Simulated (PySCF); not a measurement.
# Finite-field polarisability of Se(2+) (selenium, charge +2)

[Ar] 3d10 4s2 4p2, high-spin 3P determinant. All numbers are calculated (PySCF 2.14, the non-relativistic Hamiltonian (point nucleus), in dyall-av2z (16s12p8d, 92 functions)). Frozen: [Ar] 3d10. Energy changes in a uniform field (μhartree):

```tsv
axis	F (au)	HF	MP2	CCSD	CCSD(T)
x	0.0044	-98.396	-94.613	-93.248	-93.278
x	0.0088	-393.590	-378.464	-373.004	-373.122
y	0.0045	-101.574	-98.098	-96.648	-96.674
y	0.009	-406.340	-392.446	-386.644	-386.747
```

By symmetry the remaining axis equals y.

(1) Derive α along x at CCSD(T) from the two fields.

(2) And the mean polarisability at each level?

A double-zeta set is small for polarisabilities.

Results:

(1) With ΔE = −αF²/2 − γF⁴/24, α = −(16 ΔE(F) − ΔE(2F))/(6F²) = 9.636 bohr³.

(2) The components xx, yy, zz at CCSD(T) are 9.636, 9.548, 9.548, the third axis being equal by symmetry to one of the two computed. Means: HF 10.08, MP2 9.717, CCSD 9.574, CCSD(T) 9.577 bohr³.
